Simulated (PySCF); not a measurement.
A GIAO shielding run with PySCF 2.14 (density fitting, non-relativistic, gas phase) on SMILES C[N+]1(C)CC[CH2][AlH2-]1, C5H14AlN:

```
{"job": {"kind": "nmr", "xc": "WP04", "basis": "pcSseg-1", "pop": false}, "charge": 0, "multiplicity": 1}
C     -1.254775     1.454584    -0.216917
N     -0.409118     0.296672     0.080042
C     -1.219375    -0.778250     0.662716
C      0.304322    -0.169111    -1.133691
C      1.467768    -1.080558    -0.765275
C      2.377126    -0.390276     0.259909
Al     1.175519     0.758278     1.377505
H     -2.034136     1.195405    -0.955913
H     -0.636770     2.272713    -0.608854
H     -1.741026     1.803233     0.704674
H     -1.707940    -0.415700     1.576246
H     -0.583170    -1.628358     0.938623
H     -1.987043    -1.119704    -0.054937
H     -0.415117    -0.646026    -1.826197
H      0.695983     0.731564    -1.633956
H      1.074625    -2.027958    -0.358413
H      1.987936    -1.360851    -1.698488
H      3.101880     0.258646    -0.263449
H      2.974079    -1.130290     0.816054
H      0.632027     0.233667     2.797233
H      1.310273     2.351346     1.192845
```

Hardware: 1 thread of an Arm Neoverse V1, shared host.

**Question.** How large is the calculation?

**Answer.** 64 electrons, 196 basis functions and 1032 auxiliary functions.

**Question.** How long does it take?

**Answer.** 29 s of wall time, with 14 SCF cycles and 4 response iterations. Times on a shared host scatter by some tens of per cent.

**Question.** And these other runs on the same molecule and hardware: GIAO shielding at PBE0/pcSseg-1?

**Answer.** PBE0/pcSseg-1: 196 functions, 31 s.
